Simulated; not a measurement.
Species: CH$_{3}$BO, charge 1, doublet. CH3BO+ (parent SMILES B.[C-]#[O+], doublet).
B3LYP-D3(BJ)/def2-TZVP minimum from the program:
```xyz
6

B     -1.1484    -0.2071    -0.5707
H     -2.1131    -0.0085     0.2978
H     -1.9891     0.7400    -0.2234
H     -1.3505    -0.8443    -1.5339
O      1.2399     0.1355     0.4896
C      0.2126     0.0108     0.0661
```
Charge +1, spin multiplicity 2.

Total energies in aug-cc-pVDZ, 15 correlated electrons, 3 frozen orbitals. Radicals and triplets start from unrestricted determinants; spin-orbit coupling is neglected. Cores are frozen in correlated methods. No relativity. The spin of CH3BO+ (parent SMILES B.[C-]#[O+], doublet) was assumed, and the state is the lowest solution found for it.

| method | program | energy (Eh) | minus CCSDT(Q) (mEh) |
|---|---|---|---|
| HF | unnamed code | -138.79989 | 438.33 |
| MP2 | unnamed code | -139.19791 | 40.30 |
| CCSD | unnamed code | -139.21966 | 18.55 |
| CCSD(T) | unnamed code | -139.23577 | 2.45 |
| CCSDT(Q) | unnamed code | -139.23821 | 0.00 |

Rough core times of the program's runs on a shared machine: CCSD(T) 30 s, CCSDT(Q) 30 min.
